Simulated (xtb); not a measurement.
xtb input:

```bash
xtb mol.xyz --gfn 1 --sp --chrg 1 --uhf 1
```
mol.xyz:
```
3

Sn     0.00824810     0.00044421    -0.25871245
F      0.75150045     1.42315253     0.74578065
F     -0.79732324    -1.42562035     0.69151074
```

Problem. Predict the final energy.

Solution. -12.22507 Eh (GFN1-xTB).
